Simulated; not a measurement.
Excited configurations of the thorium ion Th3+: one electron is placed in a higher orbital outside [Rn]. The ground configuration is [Rn] 5f1. Calculated with a radial shooting solver on a logarithmic mesh with Libxc functionals: scalar-relativistic Kohn-Sham, LDA (Slater exchange, Perdew-Wang correlation), spin-polarised, spherical densities, finite nucleus; open shells are filled with parallel spins first (spin-orbit coupling, left out, can overturn this in heavy ions); Fermi nuclear charge, rms radius 5.7848 fm. Excitation = E - E(ground); binding = E(ion) - E, where the ion is the core of charge +4; n* = 4/sqrt(2 binding) in atomic units, and the quantum defect is n - n*.

6d: excitation (eV) 2.180; binding (eV) 27.495; n* 2.814; quantum defect 3.186; eigenvalue (eV) -23.358; <r> (bohr) 2.572
6f: excitation (eV) 16.285; binding (eV) 13.390; n* 4.032; quantum defect 1.968; eigenvalue (eV) -11.439; <r> (bohr) 4.704
7s: excitation (eV) 3.235; binding (eV) 26.440; n* 2.869; quantum defect 4.131; eigenvalue (eV) -23.421; <r> (bohr) 3.285
7p: excitation (eV) 9.166; binding (eV) 20.510; n* 3.258; quantum defect 3.742; eigenvalue (eV) -18.150; <r> (bohr) 3.962
7d: excitation (eV) 15.508; binding (eV) 14.167; n* 3.920; quantum defect 3.080; eigenvalue (eV) -12.512; <r> (bohr) 5.305
7f: excitation (eV) 20.919; binding (eV) 8.757; n* 4.986; quantum defect 2.014; eigenvalue (eV) -7.683; <r> (bohr) 8.087

The Delta-SCF ionisation energy is 29.676 eV (NIST Atomic Spectra Database: 28.65 eV, measured). Self-interaction in the functional shifts the binding energies and quantum defects, so they are the method's values and not measured ones. Open shells are spherical and high-spin; term and fine-structure splittings are not resolved. Spin-orbit splitting is averaged out at the scalar-relativistic level.

Timing: 8 timed runs behind this took 0.3 to 0.33 s of wall time each (median 0.33 s), on one thread (processor not recorded).
